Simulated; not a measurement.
F, 9 electrons, occupied as [He] 2s2 2p5.

Method: non-relativistic Kohn-Sham, BLYP, spin-polarised, spherical densities, point nucleus; open shells are filled with parallel spins first; computed with a radial shooting solver on a logarithmic mesh with Libxc functionals.

Energy parts (hartree):
total: -99.75809
kinetic: 99.52372
electron-nucleus: -238.63180
Hartree: 49.66507
exchange-correlation: -10.31509

Orbitals (lengths in bohr, moments of r in powers of bohr):
orbital,occ.,eigenvalue (hartree),<1/r>,<r^2>
1s up,1,-24.39183,8.611,0.04213
1s down,1,-24.36556,8.617,0.04204
2s up,1,-1.11981,1.467,1.220
2s down,1,-1.05668,1.449,1.255
2p up,3,-0.43631,1.287,1.587
2p down,2,-0.37635,1.255,1.730

The highest occupied level is 2p down at -10.241 eV. For comparison, the ionisation energy in NIST's Atomic Spectra Database is 17.423 eV (measured). In exact Kohn-Sham theory the highest level is minus the ionisation energy, but local and semilocal functionals leave it too shallow, through self-interaction and a potential that decays too fast; potentials with the right tail come closer. Virial ratio -V/T = 2.00235. The spin density at the nucleus is 0.0259 e/bohr^3 (1s -0.2801, 2s 0.3060), a Fermi contact field of 1.36 T. The electron density at the nucleus is 450.6 e/bohr^3.

The calculation behind this took 0.07 s of wall time on one thread (processor not recorded).
